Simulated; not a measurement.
Compare A (`CC[N](C)[AlH2]`) with its isomer B (`NCC[CH2][AlH2]`).

Computed with an electronic-structure code on PBE0-D4/def2-TZVP structures; ΔE is electronic, products minus reactants. CCSD(T)/CBS adds triple-zeta CCSD(T) − MP2 to the extrapolated MP2 energy (def2 sets, frozen cores). Functionals use def2-TZVPP. B3LYP here is the variant with VWN-RPA as its local correlation; programs differ in this. Each species was taken in one conformer, which may not be the lowest.

Problem. Which is lower in electronic energy at CCSD(T)/CBS, and by how much? (Best estimate.)

Solution. The calculation gave: A, by 19.3 kcal/mol.

Problem. Give E(B) − E(A) in kcal/mol with ωB97M-V, r2SCAN-D4, PBE0-D4, HF/def2-TZVPP, CCSD(T)/def2-TZVPP, PBE-D4, B3LYP-D4. (Best estimate.)

Solution. The program gave: ωB97M-V 18.5, r2SCAN-D4 19.0, PBE0-D4 17.7, HF/def2-TZVPP 20.4, CCSD(T)/def2-TZVPP 19.9, PBE-D4 17.9, B3LYP-D4 20.5. None reverses the order clearly.

Largest T1 diagnostic: 0.012.

Wall times of runs on species here (15 atoms): PBE-D4/def2-TZVPP single point (2 runs), 2.3 to 3.7 s each; CCSD(T)/def2-TZVPP single point (2 runs), 8.3 to 18 min each. They ran on 4 threads of Arm Neoverse V1 (where recorded). Some hosts were shared, and the program was a development build.
